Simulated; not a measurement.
Sn3+, 47 electrons, occupied as [Kr] 4d9 5s1 6s1 (not the ground configuration).

All-electron calculation, scalar-relativistic Kohn-Sham, exchange-only PBE, spin-polarised, spherical densities, point nucleus; open shells are filled with parallel spins first (spin-orbit coupling, left out, can overturn this in heavy ions). Program: a radial shooting solver on a logarithmic mesh with Libxc functionals.

Energy parts (eV):
| part | energy |
|---|---|
| total | -167927.150 |
| kinetic | 175403.748 |
| electron-nucleus | -404291.769 |
| Hartree | 65338.200 |
| exchange | -4377.329 |

Orbitals (lengths in bohr, moments of r in powers of bohr):
| orbital | occ. | eigenvalue (eV) | <r^2> |
|---|---|---|---|
| 1s up | 1 | -29057.40 | 0.001143 |
| 1s down | 1 | -29057.33 | 0.001143 |
| 2s up | 1 | -4422.194 | 0.01857 |
| 2s down | 1 | -4421.882 | 0.01857 |
| 2p up | 3 | -3974.146 | 0.01466 |
| 2p down | 3 | -3973.896 | 0.01466 |
| 3s up | 1 | -886.4626 | 0.1317 |
| 3s down | 1 | -886.2566 | 0.1316 |
| 3p up | 3 | -740.1036 | 0.1323 |
| 3p down | 3 | -739.8751 | 0.1323 |
| 3d up | 5 | -514.8712 | 0.1174 |
| 3d down | 5 | -514.5601 | 0.1174 |
| 4s up | 1 | -174.4522 | 0.7500 |
| 4s down | 1 | -173.2595 | 0.7484 |
| 4p up | 3 | -129.9180 | 0.8794 |
| 4p down | 3 | -128.6702 | 0.8762 |
| 4d up | 5 | -64.9973 | 1.302 |
| 4d down | 4 | -63.5771 | 1.290 |
| 5s up | 1 | -41.9330 | 4.590 |
| 5s down | 0 | -39.9675 | 4.566 |
| 6s up | 1 | -17.9166 | 19.38 |

The highest occupied level is 6s up at -17.917 eV. The configuration is held as typed, so some empty levels lie below it. Spin moment in Bohr magnetons: 3.

The calculation behind this needed 0.22 s (wall time) on one thread (processor not recorded).
